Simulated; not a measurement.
## Four-centre ligand exchange

Start structure (AlSiH7SO, closed shell), relaxed at PBE0-D4/def2-TZVP:

```xyz
11
angstrom
Al 0.1439 -0.6952 -1.2829
S 2.1009 0.3073 -1.7444
H 0.1648 -2.2794 -1.2330
H -1.1478 0.1206 -1.7356
H 1.0711 0.3105 0.6368
O 0.1950 -0.1116 0.6190
Si -1.0896 0.6543 1.4212
H 2.8200 -0.8161 -1.5858
H -0.7067 0.7583 2.8476
H -1.3102 1.9952 0.8389
H -2.2413 -0.2436 1.2182
```

The step: AlH₃S ([AlH2][SH]) + SiH₄O ([OH][SiH3]) → AlSiH₅O ([AlH2][O][SiH3]) + H₂S (still joined by a long Al–S bond); bonds formed: S2–H5; dative contacts that become bonds: Al1–O6; bonds broken: H5–O6; bonds weakened to dative contacts: Al1–S2. Basis: def2-TZVPP and def2-QZVPP; cores frozen in the correlated methods. Extrapolation: Hartree–Fock as exp(−7.88 √X), correlation as X^−2.97. Energies below are by CCSD(T) at an estimated basis limit (MP2 extrapolated from triple and quadruple zeta, plus CCSD(T) − MP2 in triple zeta).

(1) What are the electronic barrier and the energy of the step, from the start structure to the end structure? (Judge from chemistry; the value comes from the calculation.)

The T1 diagnostic stays at or below 0.012. The end structure is not quite a true minimum (one mode of 28i cm⁻¹).

Answers

(1) Computed: Barrier 10.76 kcal/mol; step energy -1.77 kcal/mol (downhill); reverse barrier, their difference, 12.53 kcal/mol. Barrier and step energy count from the start structure, the reverse barrier from the end structure.

The saddle point: One imaginary mode of 953i cm⁻¹.
```tsv
pair	start (Å)	saddle (Å)	end (Å)
Al1–O6	1.99	1.83	1.71
S2–H5	2.59	1.58	1.34
Al1–S2	2.25	2.41	2.56
H5–O6	0.97	1.30	3.20
```

Zero-point energy (harmonic, PBE0-D4): ZPE is 40.23 kcal/mol at the start and 36.96 kcal/mol at the saddle, so the barrier goes from 10.76 to 7.49 kcal/mol.

Labels in which every atom is bracketed show which atoms are joined, not bond orders.

For scale, one of the runs: CCSD(T)/def2-TZVPP, 255 basis functions, launched by `dft run in.yaml --threads 4 --pin off --events-out ev --progress --plain --max-ram 9574MiB`. The run took 4.5 min on 4 CPU threads of an AMD EPYC (shared host), with 5.1 GiB of host memory at its peak.
